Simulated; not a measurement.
Reaction (cleavage of the Si–B bond): `CB[SiH3]` + `OC(O)=S` → `OC(=S)O[SiH3]` + `BC`

Calculated with an electronic-structure code (gas phase, PBE0-D4/def2-TZVP geometries, no zero-point term in ΔE). CBS: MP2 limit from def2 TZ/QZ plus the TZ coupled-cluster correction, frozen cores. This one scheme is used for every species. DFT in def2-TZVPP. Each species was taken in one conformer, which may not be the lowest.

```csv
level,ΔE (eV)
PBE-D4,-0.94
r2SCAN-D4,-1.09
PBE0-D4,-1.02
ωB97X-V,-1.14
SCS-MP2/def2-TZVPP,-1.28
CCSD/def2-TZVPP,-1.17
CCSD(T)/def2-TZVPP,-1.16
CCSD/CBS(def2),-1.19
```

Question: What does CCSD(T)/CBS give? (Estimate.)

Answer: The calculation gave: -1.18 eV. The listed levels differ from it by 0.24, 0.09, 0.16, 0.04, -0.10, 0.01, 0.02, -0.01 eV.

Largest T1 diagnostic among the species: 0.016.

The D4 term adds −0.05 eV with B3LYP and −0.02 eV with PBE0; it sums over pairs of atoms, weighted by their polarisabilities, and B3LYP, whose exchange is more repulsive, gets the larger term. From PBE to PBE0 (25 % exact exchange), in def2-TZVPP and without D4, ΔE moves by −0.08 eV.

B3LYP here is the variant with VWN-RPA as its local correlation; programs differ in this.

CCSD(T)/CBS has its own doubt, a few kJ/mol and more with outer-core shells, so smaller differences from it don't rank the levels.

Wall times of runs on species here (6 to 10 atoms): PBE-D4/def2-TZVPP single point (4 runs), 1.1 to 2.7 s each on 2 to 4 threads; PBE0-D4/def2-TZVP vibrational analysis (3 runs), 34 s to 1.8 min each on 2 threads. They ran on Arm Neoverse V1 or Intel Xeon Platinum 8581C (where recorded). Some hosts were shared with other jobs. The program was a development build.
